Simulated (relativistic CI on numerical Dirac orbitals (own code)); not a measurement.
## Sensitivity of the levels of Bh85+ to α and to the nuclear radius

Computed by Dirac-Coulomb-Breit CI, orbitals from a KLI potential per configuration, derivatives by finite differences, unscaled Slater integrals, QED left out (own radial code, finite nucleus).

Configuration list (outside the closed core [Ne] 3s2): 3p⁶3d⁴, 3p⁵3d⁵, 3p⁴3d⁶, 3p⁶3d³4p, 3p⁶3d²4s², 3p⁶3d²4s4p. Levels of other configurations are missing.

With x = (α/α₀)² − 1 an excitation energy changes as ω = ω₀ + qx; K = 2q/ω₀ is the relative enhancement. Terms are leading LS components, so labels can repeat. The field-shift factor is F = δν/δ⟨r²⟩ for the transition from the lowest level.

Lowest level 3p⁶3d⁴ ³P0.

| Level | ω₀ (cm⁻¹) | q (cm⁻¹) | F (GHz/fm²) |
| --- | --- | --- | --- |
| 3p⁶3d⁴ ⁵D1 | 3172149 | 3.431e+06 | 638 |
| 3p⁶3d⁴ ¹G4 | 3297796 | 3.38e+06 | 640 |
| 3p⁶3d⁴ ¹D2 | 3379790 | 3.42e+06 | 645 |
| 3p⁶3d⁴ ³F3 | 3416231 | 3.417e+06 | 647 |
| 3p⁶3d⁴ ⁵D2 | 6441494 | 6.859e+06 | 1280 |
| 3p⁶3d⁴ ⁵D0 | 6461276 | 6.877e+06 | 1280 |
| 3p⁶3d⁴ ³H4 | 6473353 | 6.83e+06 | 1280 |
| 3p⁶3d⁴ ⁵D3 | 6515689 | 6.852e+06 | 1280 |
| 3p⁶3d⁴ ³H5 | 6525102 | 6.8e+06 | 1280 |
| 3p⁶3d⁴ ¹I6 | 6543429 | 6.766e+06 | 1280 |
| 3p⁶3d⁴ ³D1 | 6645449 | 6.866e+06 | 1290 |
| 3p⁶3d⁴ ³F3 | 6647271 | 6.831e+06 | 1290 |
| 3p⁶3d⁴ ³G4 | 6653629 | 6.812e+06 | 1290 |

At this charge energies of transitions that change n are usually good to better than 1 %, and those within a shell (Δn = 0) to a few per cent.

Question: Which transition from the lowest level has the largest |K|?

Answer: 3p⁶3d⁴ ⁵D1 at 3172149 cm⁻¹, K = 2.16.
